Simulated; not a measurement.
All-electron atom: Ts in [Rn] 5f14 6d9.5 7s2 7p5 7d0.5 (fractional occupations, a model configuration).

Method: Dirac Kohn-Sham, RPBE, spin-unpolarised, spherical densities, finite nucleus; open shells are shared between the two j in proportion to 2j + 1; Fermi nuclear charge, rms radius 6.13 fm (estimated from 0.836 A^(1/3) + 0.57 fm); computed with a radial shooting solver on a logarithmic mesh with Libxc functionals.

Energy parts (hartree):
total: -53527.6106
kinetic: 80803.5023
electron-nucleus: -152255.3876
Hartree: 18696.6775
exchange-correlation: -772.4028

Orbitals (lengths in bohr, moments of r in powers of bohr):
orbital     occ.  eigenvalue (hartree)   <1/r>
1s1/2          2             -7945.634   209.6
2s1/2          2             -1651.783   57.22
2p1/2          2             -1618.299   58.86
2p3/2          4             -1102.864   30.32
3s1/2          2             -447.7113   19.72
3p1/2          2             -429.5452   20.00
3p3/2          4             -303.9291   12.43
3d3/2          4             -273.7611   12.33
3d5/2          6             -253.6325   11.33
4s1/2          2             -131.2465   8.309
4p1/2          2             -121.9256   8.304
4p3/2          4             -85.59847   5.747
4d3/2          4             -70.76484   5.579
4d5/2          6             -65.21382   5.218
4f5/2          6             -45.82173   5.011
4f7/2          8             -44.16485   4.877
5s1/2          2             -35.99824   3.840
5p1/2          2             -31.66809   3.761
5p3/2          4             -20.93183   2.773
5d3/2          4             -14.53806   2.577
5d5/2          6             -13.07194   2.428
5f5/2          6              -5.41629   2.093
5f7/2          8              -5.08009   2.038
6s1/2          2              -7.63468   1.751
6p1/2          2              -5.95426   1.651
6p3/2          4              -3.43632   1.232
6d3/2        3.8              -1.40759   1.006
6d5/2        5.7              -1.17393  0.9385
7s1/2          2              -1.00564  0.7096
7p1/2    1.66667              -0.57210  0.6076
7p3/2    3.33333              -0.25775  0.4257
7d3/2        0.2              -0.01614  0.1262
7d5/2        0.3              -0.01474  0.1120

The highest occupied level is 7d5/2 at -0.401 eV. Summed over all electrons, <r^2> = 168.5 bohr^2, which gives a Langevin (diamagnetic) susceptibility term of -133 x 10^-6 cm^3/mol. The density falls to 0.001 e/bohr^3 at r = 4.79 bohr. The electron density at the nucleus is 5.556e+07 e/bohr^3.

Timing: the run behind this took 0.42 s (wall time) on one thread (processor not recorded).
